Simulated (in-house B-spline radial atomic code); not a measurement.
**Ionising Cn with different functionals**

Computed with an all-electron radial atomic-structure program (B-spline basis): scalar-relativistic (spin-free X2C) Hamiltonian, Fermi nucleus of rms radius 6.07159 fm, spin-polarised at highest spin, spherical fractional occupations for the functionals, the average over the highest-spin determinants for Hartree-Fock. The ionisation energy is the difference of two self-consistent energies, [Rn] 5f14 6d10 7s2 → [Rn] 5f14 6d10 7s1, without Breit or QED terms; ε is the level of the shell that loses the electron (its least bound occupied spin orbital). There is no spin-orbit coupling in this Hamiltonian.

```tsv
method	rung	ΔSCF (eV)	-ε(7s) (eV)
Hartree-Fock	Hartree-Fock	11.39	12.01
HF fractional	Hartree-Fock	11.39	12.01
LDA VWN5	LDA	13.50	9.49
LDA PW92	LDA	13.50	9.49
LDA exchange-only	LDA	12.22	8.31
PBE	GGA	13.17	9.21
PBEsol	GGA	13.22	9.26
BLYP	GGA	13.12	9.12
RPBE	GGA	13.06	9.13
PW91	GGA	13.24	9.28
BP86	GGA	13.32	9.36
AM05	GGA	13.18	9.21
OLYP	GGA	12.91	8.98
TPSS	meta-GGA	13.09	9.21
SCAN	meta-GGA	13.49	9.47
r2SCAN	meta-GGA	13.26	9.55
revTPSS	meta-GGA	13.11	9.24
PBE0	global hybrid	12.96	10.15
B3LYP	global hybrid	13.12	10.03
TPSSh	global hybrid	13.02	9.59
BHandHLYP	global hybrid	?	?
r2SCAN0	global hybrid	13.06	10.43
B97-1	global hybrid	12.96	9.92
HSE06	range-separated hybrid	12.98	9.76
wB97X	range-separated hybrid	12.70	12.20
CAM-B3LYP	range-separated hybrid	12.95	11.41
LC-wPBE	range-separated hybrid	?	?
```

Q: What does BHandHLYP give?

A: ΔSCF 12.71 eV, and -ε(7s) = 10.99 eV.

Q: What does LC-wPBE give?

A: ΔSCF 12.62 eV, and -ε(7s) = 12.48 eV.

Q: Among the functionals, which spreads more, the ΔSCF values or the orbital energies?

A: The orbital energies: ΔSCF values span about 1.29 eV and the orbital energies 4.18 eV.

Run times: 27 timed runs behind this took 0.75 to 13 s of wall time each (median 1.3 s), on one thread (processor not recorded).
